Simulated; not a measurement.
**Abstraction of F: GeH2(CH3)F + C3H5F2 → GeH2(CH3) + C3H5F3**

Species: GeH2(CH3)F, singlet; C3H5F2 `C[C](F)CF`, doublet; GeH2(CH3), doublet; C3H5F3 (1,2,2-trifluoropropane) `CC(F)(F)CF`, singlet. A radical takes F: the energy is the difference in strength between the Ge–F bond broken and the C–F bond made.

Shapes, held fixed at every level: PBE0-D4/def2-TZVP. Flexible molecules stand in one conformer, not always the lowest. Programs: an electronic-structure code. The zero-point and thermal change to 298 K, harmonic and unscaled (PBE0-D4/def2-TZVP), is +2.4 kJ/mol.

```csv
level,kind,ΔH(298 K) (kJ/mol),less CCSD(T)/def2-TZVPP
MP2/def2-SVP,perturbation theory,+19.4,-22.0
MP2/def2-TZVPP,perturbation theory,+39.9,-1.5
PBE0-D4/def2-TZVPP,global hybrid,+44.1,+2.7
r2SCAN0-D4/def2-TZVPP,global hybrid,+48.4,+7.0
wB97M-V/def2-TZVPP,range-separated hybrid,+38.0,-3.4
CCSD/def2-SVP,coupled cluster or CI,+22.4,-19.0
CCSD/def2-TZVPP,coupled cluster or CI,+43.6,+2.2
CCSD(T)/def2-TZVPP,coupled cluster or CI,+41.4,0.0
```

The highest level, CCSD(T)/def2-TZVPP, gives ΔH(298 K) = +41.4 kJ/mol; the levels span +19.4 to +48.4. The column of differences is taken from that level and isn't an error. No measured value is set beside it here. Open shells run unrestricted. Relativity is left out for Ge. Outer-core shells of Ge are correlated, in sets that cover them unevenly.

Run times: 24 timed runs behind this (inputs of 7 to 11 atoms) took 2 s to 9.5 min of wall time each (median 8.5 s), on 2 to 4 threads of Arm Neoverse V2 (where recorded). Among them: PBE0-D4/def2-TZVPP single point (4 runs), 2 to 3.7 s each; CCSD(T)/def2-TZVPP single point (4 runs), 52 s to 9.5 min each. The times give a sense of scale, and aren't a controlled comparison. Some hosts were shared with other jobs. The program was a development build.
